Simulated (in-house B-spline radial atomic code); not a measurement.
Configurations of Es IX (Es8+), with energies counted from [Rn] 5f5. Computed with a radial B-spline atomic code at the basis-set limit: Dirac-Hartree-Fock, average of configuration, Fermi nucleus of rms radius 5.85048 fm. Energies include first-order Breit, QED and recoil terms.

Occupations are held fixed; configurations that lie above the ionisation limit could autoionise.

```json
{"configuration": "[Xe] 4f14 5d10 5f6 6s2 6p5", "E - E(ref) (eV)": "8.64", "highest orbital": "6p3/2", "its <r> (bohr)": "1.437"}
{"configuration": "[Rn] 5f4 8p1", "E - E(ref) (eV)": "90.736", "highest orbital": "8p3/2", "its <r> (bohr)": "4.215"}
{"configuration": "[Rn] 5f4 8d1", "E - E(ref) (eV)": "98.999", "highest orbital": "8d5/2", "its <r> (bohr)": "4.894"}
{"configuration": "[Xe] 4f14 5d10 5f5 6s2 6p5 8d1", "E - E(ref) (eV)": "104.19", "highest orbital": "8d5/2", "its <r> (bohr)": "4.917"}
{"configuration": "[Rn] 5f4 10d1", "E - E(ref) (eV)": "115.73", "highest orbital": "10d5/2", "its <r> (bohr)": "9.305"}
{"configuration": "[Xe] 4f14 5d10 5f5 6s2 6p5 8g1", "E - E(ref) (eV)": "121.29", "highest orbital": "8g7/2", "its <r> (bohr)": "8.522"}
{"configuration": "[Xe] 4f14 5d9 5f6 6s2 6p6", "E - E(ref) (eV)": "141.17", "highest orbital": "6p3/2", "its <r> (bohr)": "1.422"}
{"configuration": "[Xe] 4f14 5d9 5f5 6s2 6p6 7p1", "E - E(ref) (eV)": "206.21", "highest orbital": "7p3/2", "its <r> (bohr)": "2.665"}
{"configuration": "[Xe] 4f14 5d9 5f5 6s2 6p6 9s1", "E - E(ref) (eV)": "242.87", "highest orbital": "9s1/2", "its <r> (bohr)": "5.416"}
{"configuration": "[Xe] 4f14 5d9 5f5 6s2 6p6 8g1", "E - E(ref) (eV)": "258.19", "highest orbital": "8g9/2", "its <r> (bohr)": "8.416"}
```

Problem. Order these further configurations by energy, lowest first.
A. [Rn] 5f4 7d1
B. [Xe] 4f14 5d9 5f5 6s2 6p6 9g1
C. [Xe] 4f14 5d9 5f5 6s2 6p6 10s1
D. [Xe] 4f14 5d9 5f5 6s2 6p6 6g1
E. [Rn] 5f4 10s1

Solution. A (80.453 eV), E (110.35 eV), D (243.33 eV), C (252.44 eV), B (262.26 eV).

Problem. How far above the reference does [Xe] 4f14 5d9 5f5 6s2 6p6 8s1 lie?

Solution. 226.24 eV; its least bound orbital is 8s1/2 with <r> = 3.677 bohr.

Problem. How far above the reference does [Xe] 4f14 5d10 5f5 6s2 6p5 10s1 lie?

Solution. 115.44 eV; its least bound orbital is 10s1/2 with <r> = 7.516 bohr.

Problem. How far above the reference does [Xe] 4f14 5d9 5f5 6s2 6p6 8p1 lie?

Solution. 232.78 eV; its least bound orbital is 8p3/2 with <r> = 4.209 bohr.

Cost: 21 timed runs behind this took 1.4 to 2.3 s of wall time each (median 1.9 s), on one thread (processor not recorded).
